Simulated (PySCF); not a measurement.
Species: C5H8O2.
Atom-mapped SMILES: `[CH2:1]=[CH:2][C:3](=[O:4])[O:5][CH2:6][CH3:7]` (hydrogens: H8, H9 on C1; H10 on C2; H11, H12 on C6; H13, H14, H15 on C7)

All values: PBE0/pcSseg-1 and PBE0/def2-SVPD (PySCF, non-relativistic), on one gas-phase PBE0-D3(BJ)/def2-SVP geometry that isn't relaxed in the solvent. The solvent is an IEF-PCM continuum (van der Waals radii × 1.2). Only the electrostatic response of the medium enters.

Gas phase at PBE0/pcSseg-1: HOMO -8.04 eV, LUMO -1.31 eV, dipole 1.68 D.

**Question.** What does the continuum do to the energy, the frontier levels and the dipole at PBE0/pcSseg-1 in benzene, chloroform and acetone?

**Answer.** 
```
   solvent      ε  E(solvent) − E(gas) (kJ/mol)  polarisation term (kJ/mol)  distortion of the solute (kJ/mol)  HOMO (eV)  LUMO (eV)  dipole (D)
   benzene  2.271                        -10.03                      -10.61                               0.58      -8.16      -1.33        1.87
chloroform  4.711                        -15.72                      -17.19                               1.47      -8.23      -1.35        1.98
   acetone  20.49                        -20.71                      -23.29                               2.58      -8.26      -1.37        2.09
```

The polarisation term is half the interaction of the solute with the surface charges that it induces; the rest is the cost of distorting the solute's density. The sum is the electrostatic part of solvation alone. From benzene to acetone the lowering changes by a factor 2.06, Onsager's factor (ε − 1)/(2ε + 1) by 2.02 and ε itself by 9.0.

**Question.** Which radius a makes the point-dipole formula ΔE = −[(ε − 1)/(2ε + 1)]·μ²/a³ give the value in acetone, with the gas-phase dipole?

**Answer.** μ = 0.660 au and |ΔE| = 0.00789 Eh give a = 1.56 Å; the farthest nucleus lies 4.19 Å from the centroid of the nuclei, so such a sphere wouldn't even hold the nuclei. The formula assumes a rigid point dipole at the centre of a sphere.

**Question.** Which Hirshfeld charges (PBE0/pcSseg-1) respond most in acetone (means over atoms taken as equivalent)?

**Answer.** 
```json
{"atoms": "O4", "environment": "ester carbonyl oxygen", "gas (e)": "-0.259", "solvent (e)": "-0.291", "change": "-0.032"}
{"atoms": "H8", "environment": "vinylic hydrogen", "gas (e)": "+0.060", "solvent (e)": "+0.071", "change": "+0.011"}
{"atoms": "H10", "environment": "vinylic hydrogen", "gas (e)": "+0.050", "solvent (e)": "+0.056", "change": "+0.006"}
{"atoms": "C1", "environment": "terminal =CH2 carbon", "gas (e)": "-0.059", "solvent (e)": "-0.055", "change": "+0.004"}
{"atoms": "C2", "environment": "alkene CH carbon", "gas (e)": "-0.063", "solvent (e)": "-0.066", "change": "-0.003"}
{"atoms": "H13/H14/H15", "environment": "methyl hydrogen", "gas (e)": "+0.046", "solvent (e)": "+0.049", "change": "+0.003"}
{"atoms": "H11/H12", "environment": "methylene hydrogen", "gas (e)": "+0.042", "solvent (e)": "+0.044", "change": "+0.002"}
{"atoms": "C3", "environment": "ester carbonyl carbon", "gas (e)": "+0.201", "solvent (e)": "+0.202", "change": "+0.001"}
{"atoms": "H9", "environment": "vinylic hydrogen", "gas (e)": "+0.055", "solvent (e)": "+0.054", "change": "-0.001"}
{"atoms": "C7", "environment": "methyl carbon", "gas (e)": "-0.118", "solvent (e)": "-0.117", "change": "+0.001"}
{"atoms": "C6", "environment": "sp3 carbon bound to oxygen", "gas (e)": "+0.009", "solvent (e)": "+0.009", "change": "0.000"}
{"atoms": "O5", "environment": "ester single-bonded oxygen", "gas (e)": "-0.097", "solvent (e)": "-0.097", "change": "0.000"}
```

Gas phase at PBE0/def2-SVPD: HOMO -8.11 eV, LUMO -1.41 eV, dipole 1.77 D.

**Question.** What does the continuum do to the energy, the frontier levels and the dipole at PBE0/def2-SVPD in benzene and acetone?

**Answer.** 
| solvent | ε | E(solvent) − E(gas) (kJ/mol) | polarisation term (kJ/mol) | distortion of the solute (kJ/mol) | HOMO (eV) | LUMO (eV) | dipole (D) |
| --- | --- | --- | --- | --- | --- | --- | --- |
| benzene | 2.271 | -9.99 | -10.67 | 0.68 | -8.23 | -1.42 | 2.00 |
| acetone | 20.49 | -20.79 | -23.90 | 3.11 | -8.28 | -1.47 | 2.27 |

The atom shares or the degeneracy of the HOMO differ from the gas phase in acetone, so that column needn't follow one orbital.

**Question.** How does the static polarisability (PBE0/def2-SVPD, frozen core, with the continuum's full static response) change?

**Answer.** 
| medium | isotropic (au) | principal values (au) | ⟨r²⟩ of the electrons (bohr²) |
| --- | --- | --- | --- |
| gas | 70.6 | 50.1, 64.6, 97.1 | 994.1 |
| benzene | 79.4 | 56.4, 73.7, 108.1 | 993.4 |
| acetone | 91.2 | 66.8, 86.8, 120.0 | 992.5 |

The isotropic value in acetone is 1.29 times the gas-phase one; no cavity-field correction is applied. ⟨r²⟩ is taken about the centre of nuclear charge.

The values belong to the conformer `[CH2:1]=[CH:2][C:3](=[O:4])[O:5][CH2:6][CH3:7]`: C1–C2–C3–O4 0°, C2–C3–O5–C6 180°, C3–O5–C6–C7 180°.

Wall time of the runs with 15 atoms in the input: PBE0/pcSseg-1 NMR shielding (4 runs), 13 to 55 s each; TDDFT PBE0/def2-SVPD (3 runs), 68 s to 3.1 min each. They ran on one thread (processor not recorded). This isn't a like-for-like benchmark.
